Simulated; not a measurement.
Reaction 2 R1 → P1, each structure at its B3LYP-D3(BJ)/def2-TZVP stationary point, reached from a drawn start (curvature not checked).
R1, Cl2Co (SMILES [Cl][Co][Cl]) (charge 0, multiplicity 4):
| atom | x (Å) | y (Å) | z (Å) |
|---|---|---|---|
| Co | 0.0000 | 0.0000 | -0.0007 |
| Cl | 2.0987 | -0.0037 | 0.0086 |
| Cl | -2.0987 | 0.0036 | -0.0079 |
P1, Cl4Co2 (SMILES [Cl][Co]1<-[Cl][Co]([Cl])<-[Cl]1) (charge 0, multiplicity 7):
```json
[
 {"atom": "Co", "x (Å)": "1.5967", "y (Å)": "0.0039", "z (Å)": "-0.0072"},
 {"atom": "Co", "x (Å)": "-1.5968", "y (Å)": "-0.0055", "z (Å)": "-0.0007"},
 {"atom": "Cl", "x (Å)": "-0.0051", "y (Å)": "1.6740", "z (Å)": "-0.0212"},
 {"atom": "Cl", "x (Å)": "0.0051", "y (Å)": "-1.6757", "z (Å)": "0.0068"},
 {"atom": "Cl", "x (Å)": "3.7152", "y (Å)": "0.0140", "z (Å)": "0.0045"},
 {"atom": "Cl", "x (Å)": "-3.7152", "y (Å)": "-0.0105", "z (Å)": "0.0179"}
]
```

P less R. No zero-point or thermal terms; open shells are unrestricted; no spin–orbit coupling. One arrangement of each flexible species, with no search for the lowest. The spin states of the d-block species are the ones drawn and need not be the lowest.

Correlated levels freeze the cores.

The values were computed with Gaussian orbitals. Each number belongs to the level named beside it.

Total energies in hartree:

```json
[
 {"structure": "R1", "PBE/def2-TZVPP": "-2302.703580", "B3LYP/def2-TZVPP": "-2303.382812", "CCSD(T)/def2-SVP": "-2300.506576"},
 {"structure": "P1", "PBE/def2-TZVPP": "-4605.456248", "B3LYP/def2-TZVPP": "-4606.808989", "CCSD(T)/def2-SVP": "-4601.088723"}
]
```

**Question.** Work out the reaction energy at each level in kJ/mol (1 hartree = 2625.49964 kJ/mol), and say how far PBE/def2-TZVPP lies from CCSD(T)/def2-SVP.

**Answer.** 
- PBE/def2-TZVPP: (-4605.456248) − 2 × (-2302.703580) = -0.049088 hartree = -128.9 kJ/mol
- B3LYP/def2-TZVPP: (-4606.808989) − 2 × (-2303.382812) = -0.043365 hartree = -113.9 kJ/mol
- CCSD(T)/def2-SVP: (-4601.088723) − 2 × (-2300.506576) = -0.075571 hartree = -198.4 kJ/mol
PBE/def2-TZVPP less CCSD(T)/def2-SVP: 69.5 kJ/mol. CCSD(T)/def2-SVP is the level counted from, and no exact or measured value. The two levels differ in basis as well as in method: def2-SVP is small, and without a counterpoise correction basis-set superposition tends to overbind a dimer, so this difference can't be put down to the functional alone.
